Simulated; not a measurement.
Program: an electronic-structure code.

The input (input.yaml):

```yaml
crystal:
  periodic: [false, false, false]
  atoms:
    - { symbol: C, position_ang: [-0.205773, 0.73059, -1.337443] }
    - { symbol: Si, position_ang: [0.048271, -0.64054, -0.091327] }
    - { symbol: O, position_ang: [1.181305, -0.293082, 1.141031] }
    - { symbol: Al, position_ang: [-0.20451, -0.536788, 2.175388] }
    - { symbol: H, position_ang: [-1.05742, 0.503046, -1.997563] }
    - { symbol: H, position_ang: [-0.395923, 1.694299, -0.844481] }
    - { symbol: H, position_ang: [0.691536, 0.832957, -1.968993] }
    - { symbol: H, position_ang: [0.350977, -1.898428, -0.835493] }
    - { symbol: H, position_ang: [-0.055773, 0.83059, -1.337443] }
basis:
  gaussian: { orbitals: def2-SVP }
hamiltonian:
  xc: cam_b3lyp
  dispersion: d4
neb:
  order_check: false
  images: 9
  f_tol: 0.05
  max_iterations: 3
  final_atoms:
    - { symbol: C, position_ang: [-0.36563317, 1.0369133, -1.54064117] }
    - { symbol: Si, position_ang: [-1.32991904, -0.4111761, -0.76226337] }
    - { symbol: O, position_ang: [-0.33128563, -0.73406341, 0.52296521] }
    - { symbol: Al, position_ang: [0.5884201, -1.18273696, 1.88273649] }
    - { symbol: H, position_ang: [-0.85802022, 1.45673283, -2.43116821] }
    - { symbol: H, position_ang: [-0.23172326, 1.84424368, -0.79885376] }
    - { symbol: H, position_ang: [0.64497518, 0.69555542, -1.82838195] }
    - { symbol: H, position_ang: [1.71389967, -2.2655566, 1.68314584] }
    - { symbol: H, position_ang: [0.25758637, -0.48601316, 3.25546092] }
  initial_path: idpp
```

Launched with:

```bash
$ dft run input.yaml --threads 2 --pin off --max-ram 3072MiB --backend cpu --events-out ev --progress --plain --runs-dir out
```

Is this a sound run?

The last atom was typed 0.18 Å from the first. The program accepted the input, but its numbers aren't properties of this system. It did not converge within its limit.

```
WARN: NEB end point (image 0): max|allowed force component| = 1.646e3 eV/Å (the criterion of neb.relax_end_points is 1.000e-2). That is over neb.f_tol: it is no minimum, so the barrier can be far off. Relax it first
NEB end point (image 10): max|allowed force component| = 1.044e-2 eV/Å (the criterion of neb.relax_end_points is 1.000e-2)
NEB iter   1: max|band force component| = 5.455e1 eV/Å  barrier→ = 0.0000 eV  barrier← = 235.4954 eV  Δτ_max = 0.2000 Å  (327 SCF iters)
NEB iter   2: max|band force component| = 6.837e0 eV/Å  barrier→ = 0.0000 eV  barrier← = 235.4954 eV  Δτ_max = 0.2000 Å  (311 SCF iters)
NEB iter   3: max|band force component| = 5.156e0 eV/Å  barrier→ = 0.0000 eV  barrier← = 235.4954 eV  Δτ_max = 0.2000 Å  (304 SCF iters)
Error: NEB band did not converge after 3 iterations: max|band force component| = 5.16e0 eV/Å (threshold 5.0e-2); raise `neb.max_iterations` in a new run, which can start from the last band evaluated (`neb.initial_path`, with `crystal.atoms` and `neb.final_atoms` set to its first and last images), …
```

The CAM-B3LYP-D4/def2-SVP path search behind this (9 atoms in its input) lasted 62 s of wall time on 2 threads of Arm Neoverse V1, with a peak memory of 0.21 GiB. The host was shared, and the program was a development build.
